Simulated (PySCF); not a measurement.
The PySCF input:
```python
from pyscf import gto, scf, mcscf
import numpy

mol = gto.M(
    atom='''
Si    1.23829381   -0.79595173    0.03433322
F     0.97064801   -1.36461725    1.49867624
F     2.57596438    0.06350826    0.23467499
N    -0.07126454    0.18204842   -0.45649703
C     0.11207445    0.98084993   -1.65941311
Si   -1.53083382    0.47846065    0.48554276
N    -2.92843591    0.68652007   -0.49232345
H     1.56468327   -1.88725968   -0.85246347
H     0.80640336    0.49505718   -2.34314007
H     0.50914659    1.96989792   -1.41800050
H    -1.60694684    1.20905964   -2.57553841
H    -1.39125110    1.74056634    1.21342483
H    -1.74345259   -0.72372919    1.27475395
H    -3.11674634    1.56468083   -0.94419338
H    -3.28434043   -0.07706922   -1.04221266
''',
    basis='sto-3g',
    verbose=4,
)

mf = scf.RHF(mol)
mf.kernel()
mc = mcscf.CASSCF(mf, 5, 4)
mc.fix_spin_(ss=0.0)
mc = mc.state_average_([0.5, 0.5])
mc.kernel()
```

Q: Estimate the SCF-reference HOMO energy that SA2-CASSCF(4,5)/STO-3G (PySCF) returns for this input.

A: -6.88 eV

Q: Estimate the SCF-reference dipole moment that SA2-CASSCF(4,5)/STO-3G returns for this input.

A: 1.09 D

Q: Predict the total energy of the lowest state from SA2-CASSCF(4,5)/STO-3G.

A: -916.7892 Eh

Q: What nuclear repulsion energy does SA2-CASSCF(4,5)/STO-3G give?

A: 494.7320 Eh

Q: Give the SCF-reference HOMO-LUMO gap at the level SA2-CASSCF(4,5)/STO-3G.

A: 12.79 eV
